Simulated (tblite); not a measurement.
Compound: C7H13NOSi.
Geometry (GFN2-xTB, Å), atoms numbered from 1 in this order:
```xyz
23
C7H13NOSi angstrom
C     -3.1265   -1.6158    0.7934
N     -1.8094   -1.0716    0.6998
C     -1.6315    0.0943    0.2603
C     -0.2975    0.6933    0.1441
Si    -0.0763    2.1548   -1.0545
C      0.5492    0.6990    1.3774
C      0.8685   -0.2812    0.2810
C      2.0146    0.0088   -0.5796
C      2.9998   -1.1070   -0.7896
O      2.1460    1.0998   -1.1033
H     -3.3103   -1.8943    1.8324
H     -3.9111   -0.9235    0.4564
H     -3.1648   -2.5268    0.1936
H     -2.4650    0.7333   -0.0689
H      0.1455    1.7126   -2.4257
H     -1.4334    2.7483   -1.0592
H      0.7913    3.1822   -0.4979
H      1.2321    1.5236    1.5215
H      0.1382    0.2842    2.2869
H      0.6385   -1.3190    0.4791
H      3.8192   -0.7771   -1.4227
H      2.4930   -1.9487   -1.2578
H      3.3853   -1.4422    0.1712
```

Computed values, GFN2-xTB/tblite, gas phase, harmonic and unscaled. The method is semi-empirical: single wavenumbers can be off by several per cent or more. Modes of hydrogen on silicon can be 10 to 20 % off. One conformer, not necessarily the lowest.

Harmonic wavenumbers (cm⁻¹): 27.5, 76.0, 91.5, 104.9, 123.2, 158.8, 190.0, 199.0, 270.3, 280.8, 319.2, 341.7, 375.8, 434.3, 441.4, 570.7, 581.2, 601.1, 624.5, 703.2, 735.5, 830.8, 866.1, 879.6, 899.2, 912.1, 933.6, 963.1, 979.7, 1009.4, 1035.3, 1041.3, 1064.4, 1073.8, 1086.2, 1146.4, 1170.5, 1206.4, 1276.1, 1354.2, 1365.8, 1383.0, 1394.7, 1446.0, 1449.1, 1453.1, 1463.0, 1477.0, 1697.9, 1731.9, 2123.5, 2305.5, 2333.6, 2820.5, 2877.8, 2976.2, 2993.4, 3023.1, 3031.2, 3056.5, 3070.1, 3071.4, 3087.9.

A = 1645, B = 784.0, C = 607.5 MHz; mass 155.077 u (most abundant isotopes); point group C1, symmetry number 1.

**Question.** Zero-point energy?

**Answer.** ½Σν̃ = 39306 cm⁻¹ = 470.20 kJ/mol.

**Question.** Give the ideal-gas entropy at 200 K and 1 bar in the rigid-rotor, harmonic-oscillator model (classical rotation).

**Answer.** Translation 163.46, rotation 122.20, vibration 110.43: S = 396.1 J/(mol K).

**Question.** And Cp and H(200 K) − H(0)?

**Answer.** Cp = 147.89 J/(mol K), of which vibrations give 114.64 (their classical limit is 63 R = 523.8); H(200 K) − H(0) = 18.49 kJ/mol without the zero-point energy, 11.84 from vibrations.

**Question.** How do the functions run with temperature in this model?

**Answer.** 
```json
{"T (K)": "50", "S (J/(mol K))": "259.4", "Cp (J/(mol K))": "63.2", "H − H(0) (kJ/mol)": "2.28", "G − H(0) (kJ/mol)": "-10.69", "ln q(vib)": "0.90"}
{"T (K)": "100", "S (J/(mol K))": "313.6", "Cp (J/(mol K))": "95.4", "H − H(0) (kJ/mol)": "6.28", "G − H(0) (kJ/mol)": "-25.07", "ln q(vib)": "2.57"}
{"T (K)": "298.15", "S (J/(mol K))": "464.8", "Cp (J/(mol K))": "199.7", "H − H(0) (kJ/mol)": "35.54", "G − H(0) (kJ/mol)": "-103.03", "ln q(vib)": "9.61"}
{"T (K)": "373.15", "S (J/(mol K))": "513.8", "Cp (J/(mol K))": "238.2", "H − H(0) (kJ/mol)": "51.98", "G − H(0) (kJ/mol)": "-139.74", "ln q(vib)": "12.19"}
{"T (K)": "500", "S (J/(mol K))": "591.6", "Cp (J/(mol K))": "294.4", "H − H(0) (kJ/mol)": "85.89", "G − H(0) (kJ/mol)": "-209.92", "ln q(vib)": "16.47"}
{"T (K)": "750", "S (J/(mol K))": "727.1", "Cp (J/(mol K))": "373.3", "H − H(0) (kJ/mol)": "170.10", "G − H(0) (kJ/mol)": "-375.23", "ln q(vib)": "24.53"}
{"T (K)": "1000", "S (J/(mol K))": "842.0", "Cp (J/(mol K))": "424.3", "H − H(0) (kJ/mol)": "270.23", "G − H(0) (kJ/mol)": "-571.75", "ln q(vib)": "31.97"}
```

q(vib) and H(0) count from the zero-point level.

**Question.** What must be added to the electronic energy to get the Gibbs energy at 200 K and 1 bar?

**Answer.** ZPE + [H(200 K) − H(0)] − T·S = 470.20 + 18.49 − 79.22 = 409.47 kJ/mol.

Hindered rotation and anharmonicity are outside this model. Other conformers, if any are populated, would add a mixing term that is left out. The structure is chiral; the term R ln 2 for an equal mix with its mirror image is left out.

Timing: the GFN2-xTB harmonic vibrations run behind this (23 atoms in its input) needed 3.4 s on one thread of Intel Xeon at 2.5 GHz. The host was shared, so the time is rough.
